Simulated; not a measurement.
Reactions of `C#[C][SnH]([Cl])[Cl]`.

Calculated with an electronic-structure code (gas phase, PBE0-D4/def2-TZVP geometries, no zero-point term in ΔE). CCSD(T)/CBS is the MP2 limit (def2-TZVPP, def2-QZVPP) plus CCSD(T) − MP2 in def2-TZVPP, frozen cores. This one scheme is used for every species. DFT in def2-TZVPP. B3LYP here is the variant with VWN-RPA as its local correlation; programs differ in this. Elements past krypton have def2 core potentials. For Br, Se, Sn outer-core shells are correlated without core-valence functions, which leaves a few kJ/mol of doubt a bond. Scalar relativity is left out up to krypton. Each species was taken in one conformer, which may not be the lowest.

| reaction | ωB97M-V (kcal/mol) | B3LYP-D4 (kcal/mol) |
| --- | --- | --- |
| `C#[C][SnH]([Cl])[Cl]` + `C[S][AlH][F]` → `C[S][SnH]([Cl])[Cl]` + `C#[C][AlH][F]` | -2.3 | -4.0 |
| `C#[C][SnH]([Cl])[Cl]` + `[SiH3]C[SiH2]Br` → `[Cl][SnH]([Cl])[Br]` + `C#C[SiH2]C[SiH3]` | -6.2 | -8.3 |
| `C#[C][SnH]([Cl])[Cl]` + `BS` → `BSC#C` + `[Cl][SnH2][Cl]` | 21.1 | 22.6 |
| `C#[C][SnH]([Cl])[Cl]` + SiH₄ → `[SiH3][SnH]([Cl])[Cl]` + acetylene | -5.3 | -6.8 |
| `C#[C][SnH]([Cl])[Cl]` + CH₃NH₂ → `C[NH][SnH]([Cl])[Cl]` + acetylene | 1.5 | 0.6 |
| `C#[C][SnH]([Cl])[Cl]` + `C[SeH]` → `C#C[Se]C` + `[Cl][SnH2][Cl]` | 9.5 | 8.1 |

**Question.** Give the CCSD(T)/CBS values in the same order. (Best estimate.)

**Answer.** The calculation gave: -2.3, -6.1, 23.6, -4.9, 1.0, 11.1 kcal/mol.

Largest T1 diagnostic: 0.015, for `BS`.

Wall times of runs on species here (4 to 13 atoms): PBE0-D4/def2-TZVPP single point (17 runs), 0.4 to 6 s each on 2 to 4 threads; PBE0-D4/def2-TZVP vibrational analysis (14 runs), 6 s to 2.3 min each on 2 to 4 threads, plus one NVIDIA H100 GPU for one of the runs. They ran on various AMD EPYC, Arm Neoverse and Intel Xeon processors (where recorded). Some hosts and some GPUs were shared, and the program was a development build.
